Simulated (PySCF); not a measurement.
Compound: InMe2(PH2), C2H8InP.
Geometry (PBE0-D3(BJ)/def2-SVP, Å), atoms numbered from 1 in this order:
```xyz
12
C2H8InP angstrom
In    -0.0612   -0.0783    0.1196
C      2.1054   -0.1663    0.0779
H      2.4387   -1.0141   -0.5387
H      2.4782   -0.3294    1.1017
H      2.5487    0.7613   -0.3112
C     -1.2083    1.7554   -0.0193
H     -2.2881    1.5596    0.0340
H     -0.9838    2.2667   -0.9681
H     -0.9282    2.4336    0.8017
P     -1.3104   -2.2320    0.5252
H     -2.3022   -1.9558   -0.4663
H     -0.4887   -3.0008   -0.3565
```

The closed-shell ground state was solved at several levels (PySCF, density fitting, gas phase). Atoms past krypton carry effective core potentials; spin–orbit coupling is left out.

| level | basis functions | total energy (Eh) | HOMO (eV) | LUMO (eV) | gap (eV) | dipole (D) |
| --- | --- | --- | --- | --- | --- | --- |
| KT2/pcSseg-1 (def2-TZVP on In) | 148 | -617.8593 | -5.63 | -1.97 | 3.66 | 1.61 |
| PBE0/def2-SVPD | 160 | -612.1140 | -6.61 | -1.15 | 5.46 | 1.54 |

(1) What might PBE0/pcSseg-1 (def2-TZVP on In) (148 basis functions) give for the same quantities?

(2) Over all these levels, which gives the widest orbital gap and which the narrowest?

(3) How far do the dipole and the HOMO energy spread over the levels?

Results:

(1) Total energy -612.2556 Eh, HOMO -6.58 eV, LUMO -1.14 eV, gap 5.44 eV, dipole 1.76 D.

(2) PBE0/def2-SVPD (global hybrid, 25 % exact exchange) has the widest, 5.46 eV, and KT2/pcSseg-1 (def2-TZVP on In) (GGA) the narrowest, 3.66 eV. Functional and basis both differ between the two, so the spread mixes both effects.

(3) The dipole runs from 1.54 to 1.76 D (mean 1.63 D) and the HOMO from -6.61 to -5.63 eV.

One conformer stands for the species.

Wall time of the runs with 12 atoms in the input: PBE0/pcSseg-1 In:def2-TZVP NMR shielding, 19 s; KT2/pcSseg-1 In:def2-TZVP NMR shielding, 19 s; TDDFT PBE0/def2-SVPD, 75 s. They ran on one thread (processor not recorded). The times give a sense of scale, and aren't a controlled comparison.
